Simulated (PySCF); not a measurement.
A PySCF script (with the pyscf-properties extension) for the NMR shieldings of `C#[C][Ge@@H]([GeH3])[CH2][SiH3]`, C₃H₁₀Ge₂Si, on a GFN2-xTB geometry:

```python
import basis_set_exchange as bse
import numpy as np
from pyscf import gto, dft
from pyscf.prop import nmr

atoms = """
C    -1.409140    2.850900    0.252152
C    -1.019651    1.759716    0.576323
Ge   -0.445209    0.002942    1.045937
Ge   -1.761312   -1.590668   -0.153592
C     1.500320   -0.149507    0.707912
Si    1.919854   -0.048291   -1.140315
H    -1.744779    3.810152   -0.025316
H    -0.708253   -0.077617    2.548404
H    -2.996369   -2.041351    0.571923
H    -1.031237   -2.864604   -0.474392
H    -2.257681   -1.087637   -1.477377
H     2.017072    0.638429    1.254992
H     1.846995   -1.100129    1.114243
H     3.360038   -0.273527   -1.301799
H     1.172187   -1.091906   -1.856123
H     1.549568    1.272043   -1.654383
"""
names = dict.fromkeys(["C", "Ge", "Si", "H"], "pcSseg-1")
basis = {el: gto.basis.parse(bse.get_basis(n, elements=[el], fmt="nwchem")) for el, n in names.items()}
mol = gto.M(atom=atoms, basis=basis, charge=0, verbose=0)
mf = dft.RKS(mol, xc="PBE0")
mf.grids.level = 2
mf.grids.alignment = dft.numint.BLKSIZE   # the property module wants whole blocks of grid points
mf.conv_tol = 1e-9
mf.kernel()

calc = nmr.RKS(mf)   # GIAO
C = mf.mo_coeff
Co = C[:, mf.mo_occ > 0]
resp = mf.gen_response(singlet=True, hermi=2)
def vind(x):   # induced exchange potential for any number of trial vectors
    d = np.einsum("pi,xij,qj->xpq", C, 2 * x.reshape(-1, C.shape[1], Co.shape[1]), Co, optimize=True)
    return np.einsum("xpq,pi,qj->xij", resp(d - d.transpose(0, 2, 1)), C, Co, optimize=True).ravel()
mo1, _ = nmr.rhf.solve_mo1(calc, with_cphf=vind)
sigma = calc.kernel(mo1)
for i, s in enumerate(sigma):   # ppm
    print("%2d %-2s %9.2f" % (i, mol.atom_pure_symbol(i), np.trace(s) / 3))
```

Question: What are the results?

Answer: 
```
 0 C      81.06
 1 C      98.58
 2 Ge   1508.82
 3 Ge   1676.47
 4 C     193.47
 5 Si    423.26
 6 H      29.75
 7 H      26.68
 8 H      28.37
 9 H      28.44
10 H      28.31
11 H      31.30
12 H      31.76
13 H      27.51
14 H      27.76
15 H      27.54
```

These numbers come from an equivalent density-fitted implementation of the same equations, which agrees with the script to about 0.01 ppm for H and up to a few tenths of a ppm for heavy atoms, so last digits may differ.

Relativistic effects, spin–orbit coupling among them, are left out; they matter for Ge and for the light atoms bonded to it.

Size and cost of the density-fitted run: 207 basis functions, 77 s wall time on 1 thread of an Arm Neoverse N1, shared host; peak memory 0.87 GiB.
